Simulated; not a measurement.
The numbers below are computed, except where a source is named.
Kr II, configuration [Ar] 3d10 4s2 4p5 (the NIST ground configuration). Code: a radial shooting solver on a logarithmic mesh with Libxc functionals. Model: Dirac Kohn-Sham, PBEsol, spin-unpolarised, spherical densities, finite nucleus; open shells are shared between the two j in proportion to 2j + 1; Fermi nuclear charge, rms radius 4.1884 fm.

Radial electron density D(r) = 4 pi r^2 rho(r):

r (bohr),D(r) (e/bohr)
0.004629,7.202
0.006027,10.84
0.007848,15.83
0.0103,22.44
0.01341,29.91
0.01747,37.36
0.02293,43.14
0.02985,44.98
0.03887,42.57
0.05102,38.26
0.06644,37.56
0.08651,43.55
0.1126,51.81
0.1479,51.92
0.1925,40.79
0.2507,30.57
0.3291,32.43
0.4285,37.14
0.5579,30.72
0.7323,16.69
0.9536,7.990
1.242,5.828
1.617,4.894
2.122,2.849
2.763,1.039
3.598,0.2221
4.723,0.02367
6.15,0.001178

D(r) has 3 maxima, at r = 0.0291, 0.130, 0.432 bohr, and minima at 0.0604, 0.274 bohr, inside which lie 2.08, 11.03 electrons.

The run behind this needed 0.11 s of wall time on one thread (processor not recorded).
